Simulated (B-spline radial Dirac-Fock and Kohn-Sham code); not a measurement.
Binding energies of Rf⁷³⁺

System: rutherfordium as Rf⁷³⁺, [Ar] 3d10 4s2 4p1 (predicted ground configuration); nuclear rms radius 5.9532 fm (A = 267).

Input file task.json (cfg lists n, l and occupation; rrms is the nuclear radius in fm):

```json
{"items": [{
  "Z": 104,
  "q": 73,
  "cfg": [[1, 0, 2], [2, 0, 2], [2, 1, 6], [3, 0, 2], [3, 1, 6], [3, 2, 10], [4, 0, 2], [4, 1, 1]],
  "A": 267,
  "rrms": 5.9532,
  "do": ["binding"]
}]}
```

Command: `python xray_run.py task.json out`

Method: Dirac-Fock (average of configuration) total-energy differences with a finite nucleus, the Breit interaction including its frequency dependence, and self-energy and vacuum-polarisation corrections. Computed with a radial B-spline solver. Electron correlation is not included. Energies are counted from the vacuum level.

All terms are in eV, carry their sign (relaxation lowers the binding energy) and add up to the binding energy; ⟨r⟩ is the mean radius of the orbital in the initial state.

| subshell | −ε (Koopmans) | relaxation | Gaunt | retardation | QED | binding energy | ⟨r⟩ (bohr) |
| --- | --- | --- | --- | --- | --- | --- | --- |
| K | 163193.4 | -67.82 | -821.28 | 78.76 | -400.18 | 161982.9 | 0.011 |
| L1 | 36247.7 | -24.18 | -109.78 | 9.18 | -72.58 | 36050.4 | 0.046 |
| L2 | 35276.6 | -30.29 | -180.67 | 14.66 | -11.04 | 35069.2 | 0.037 |
| L3 | 28044.4 | -22.35 | -106.23 | 27.02 | -10.72 | 27932.1 | 0.048 |
| M1 | 13031.0 | -4.45 | -26.18 | 2.58 | -17.57 | 12985.4 | 0.119 |
| M2 | 12595.9 | -5.59 | -40.96 | 2.90 | -3.33 | 12548.9 | 0.111 |
| M3 | 10788.8 | -3.76 | -24.12 | 6.37 | -3.36 | 10763.9 | 0.131 |
| M4 | 10157.8 | -5.49 | -18.79 | 2.04 | 0.87 | 10136.4 | 0.112 |
| M5 | 9818.4 | -4.75 | -13.82 | 2.24 | 0.09 | 9802.1 | 0.117 |
| N1 | 6395.1 | -0.47 | -9.41 | 1.08 | -6.07 | 6380.2 | 0.237 |
| N2,3 | 5795.7 | -0.42 | -10.37 | 2.09 | -1.20 | 5785.8 | 0.259 |

For the deepest level, K (1s), the Breit terms make up -0.458 % of the binding energy, QED -0.247 % and orbital relaxation -0.042 %.

Spin-orbit splittings: 2p 7137.1 eV, 3p 1785.0 eV, 3d 334.3 eV.

Going to the tabulated ground configuration of the next ion removes an electron from N2,3 (4p), computed at 5785.8 eV. NIST lists 6200 ± 90 eV as the ionisation energy of this species (theoretical), +414.17 eV from the computed value. Where a p, d or f shell is open in either ion the computed value averages over both j values and all terms, while the table refers to the lowest levels; that difference holds spin-orbit splitting (largest in heavy or highly charged ions), term energies where several electrons share open shells, and correlation, and it can reach 10 % or more.
